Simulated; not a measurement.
Results of a calculation; reference values are marked as such.
Species: No3+. Configuration: [Rn] 5f12.75 7p0.25 (fractional occupations, a model configuration). Level of theory: Dirac Kohn-Sham, PBE, spin-unpolarised, spherical densities, point nucleus; open shells are shared between the two j in proportion to 2j + 1 (a radial shooting solver on a logarithmic mesh with Libxc functionals).

Unscreened Slater integrals over Kohn-Sham orbitals (cm^-1). Large and small components are both included. Empty in this configuration: 7s1/2.

integral          value
F0(7p3/2,7p3/2)   52437
F2(7p3/2,7p3/2)   29111
F0(7p3/2,7p1/2)   55630
G2(7p3/2,7p1/2)   28295
F0(7p3/2,5f7/2)   67790
F2(7p3/2,5f7/2)   12071
G2(7p3/2,5f7/2)  3325.1
G4(7p3/2,5f7/2)  2985.1
F0(7p3/2,5f5/2)   67937
F2(7p3/2,5f5/2)   11725
G2(7p3/2,5f5/2)  3208.2
G4(7p3/2,5f5/2)  2877.6
F0(7p3/2,7s1/2)   58455
G1(7p3/2,7s1/2)   29571
F0(7p1/2,7p1/2)   59952
F0(7p1/2,5f7/2)   76394
G4(7p1/2,5f7/2)  3724.1
F0(7p1/2,5f5/2)   76578
G2(7p1/2,5f5/2)  3964.7
F0(7p1/2,7s1/2)   63957
G1(7p1/2,7s1/2)   42671
F0(5f7/2,5f7/2)  196610
F2(5f7/2,5f7/2)   97437
F4(5f7/2,5f7/2)   63670
F6(5f7/2,5f7/2)   46785
F0(5f7/2,5f5/2)  199500
F2(5f7/2,5f5/2)   98935
F4(5f7/2,5f5/2)   64693
G2(5f7/2,5f5/2)   98747
G4(5f7/2,5f5/2)   64593
G6(5f7/2,5f5/2)   47487
F0(5f7/2,7s1/2)   87182
G3(5f7/2,7s1/2)  5295.1
F0(5f5/2,5f5/2)  202510
F2(5f5/2,5f5/2)  100590
F4(5f5/2,5f5/2)   65847
F0(5f5/2,7s1/2)   87431
G3(5f5/2,7s1/2)  5018.7
F0(7s1/2,7s1/2)   69367

The run behind this took 0.35 s of wall time on one thread (processor not recorded).
